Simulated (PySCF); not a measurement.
# AsAsSbSb tetrahedron: shieldings with and without spin–orbit coupling

Bonds: As1-As2 2.455 Å, As1-Sb3 2.636 Å, As1-Sb4 2.641 Å, As2-Sb3 2.641 Å, As2-Sb4 2.636 Å, Sb3-Sb4 2.805 Å.

Method: GIAO shieldings at PBE0/pcSseg-1 (x2c-TZVPall-2c with s functions decontracted on As, x2c-TZVPall-2c with s functions decontracted on Sb), no solvent, Gaussian nuclear model, structure from PBE0-D3(BJ)/def2-SVP; PySCF 2.14.0.

Equivalent atoms are averaged.

Isotropic shieldings, scalar-relativistic X2C:
```
  atoms  σ (ppm)
Sb3/Sb4     4605
As1/As2     2307
```

**Question.** Give the shieldings of the two-component calculation and the changes.

**Answer.** 
| atoms | place against the nearest atom past Zn | spin change | σ, full (ppm) |
| --- | --- | --- | --- |
| Sb3/Sb4 | itself | +1073 | 5678 |
| As1/As2 | itself | +309 | 2616 |

Spin change: spin–orbit X2C less spin-free X2C; at a heavy nucleus it also holds the spin-dependent field terms, which shield all compounds of the element alike (a few ppm at F already).

**Question.** How much does spin–orbit coupling lower the total energy, and what happens to the HOMO–LUMO gap?

**Answer.** With screened-nuclear spin–orbit coupling the energy falls by 54.2 eV, nearly all of it in the cores of the heavy atoms; the gap goes from 5.04 to 4.81 eV.

Time and hardware: of two timed runs behind this (inputs of 4 atoms), the shorter took 2.9 min of wall time and the longer 11 min, on one thread of Intel Xeon Platinum 8488C. The hosts were shared with other jobs.
